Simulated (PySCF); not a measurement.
**Core-level binding energies of Cu(THT)Br**

Cu(THT)Br, C4H8BrCuS (singlet state).
Geometry (PBE0-D3(BJ)/def2-SVP, Å), atoms numbered from 1 in this order:
```
atom  x, y, z in Å
Cu1    1.2257    1.0807   -2.0052
S2     1.1736    1.1189    0.2057
C3     1.2006   -0.7077    0.5171
C4    -0.2276   -1.1011    0.8800
C5    -1.1688   -0.1676    0.1288
C6    -0.6539    1.2370    0.3889
H7     1.9237   -0.9084    1.3193
H8     1.5487   -1.1998   -0.4007
H9    -0.4086   -2.1596    0.6395
H10   -0.3814   -0.9810    1.9649
H11   -1.1350   -0.3760   -0.9544
H12   -2.2131   -0.2744    0.4607
H13   -1.0240    1.9894   -0.3201
H14   -0.8694    1.5748    1.4140
Br15   0.9767    0.7988   -4.1944
```

Computed with delta-SCF UKS SCAN, pcX-2 on the ionised atom (unc-x2c-TZVPall on a metal), pcseg-1 elsewhere, spin-free X2C in PySCF. Binding energies are ΔSCF values: E(core-ionised, relaxed orbitals) − E(ground state) at a fixed geometry, referred to the vacuum level.

What binding energy does each computed site have?

```tsv
atom(s)	bonded to	level	binding energy (eV)	2p1/2 (eV)	above the level's lowest (eV)	count
S2	2 C and Cu	S 1s	2478.18	–	0.00	1
Cu1	Br and S	Cu 2p3/2	937.70	958.36	0.00	1
C3/C6	S, C and 2 H	C 1s	291.77	–	+0.16	2
C4/C5	2 C and 2 H	C 1s	291.61	–	0.00	2
```

The 2 C 1s values lie within 0.16 eV of each other; Gaussian lines of 0.5 eV full width would blend them into one maximum.

Which photon energy gives electrons from Cu 2p3/2 of Cu1 a kinetic energy of 100 eV, and what is their de Broglie wavelength?

hν = 937.70 + 100 = 1037.70 eV, recoil neglected; λ = 12.264 Å/√(E/eV) = 1.23 Å.

Give the binding energy of Cu 2p3/2 of Cu1 in hartree and in kJ/mol.

937.70 eV = 34.4598 Eh = 90474 kJ/mol.

One atom of each set of topologically equivalent atoms was ionised and stands for the set; in this conformer not all members are related by symmetry, and their own values weren't computed. Not every level is listed. 2p3/2 and 2p1/2 are the ΔSCF energy of one spin-free 2p hole plus the eigenvalues of a spin–orbit and ligand-field matrix of the shell. 2p1/2 minus 2p3/2 (ligand field included): Cu 20.67 eV. Satellites of the metal's 2p lines aren't described. No level of bromine is listed. Geometry: PBE0-D3(BJ)/def2-SVP; no solvent, vibrations or thermal averaging. Metal 2p energies of this one-determinant scheme are less reliable than its 1s energies.

Timing: the PySCF run behind this (15 atoms in its input) took 72 s of wall time on one thread of Arm Neoverse V2, with a peak memory of 0.87 GiB. The host was shared with other jobs, which can slow a run.
